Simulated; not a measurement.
Np11+, configuration [Xe] 4f14 5d10 6s1 6p3 (not the ground configuration). Method: scalar-relativistic Kohn-Sham, PBEsol, spin-polarised, spherical densities, finite nucleus; open shells are filled with parallel spins first (spin-orbit coupling, left out, can overturn this in heavy ions); Fermi nuclear charge, rms radius 5.7436 fm; computed with a radial shooting solver on a logarithmic mesh with Libxc functionals.

X-ray form factor f0, the Fourier transform of the density (f0(0) = 82):

| sin(theta)/lambda (1/angstrom) | f0 (electrons) |
|---|---|
| 0.05 | 81.526 |
| 0.1 | 80.150 |
| 0.15 | 78.003 |
| 0.2 | 75.272 |
| 0.25 | 72.162 |
| 0.3 | 68.866 |
| 0.4 | 62.292 |
| 0.5 | 56.265 |
| 0.6 | 50.968 |
| 0.8 | 42.351 |
| 1 | 35.832 |
| 1.25 | 29.624 |
| 1.5 | 24.710 |
| 2 | 17.902 |

The run behind this took 0.31 s (wall time) on one thread (processor not recorded).
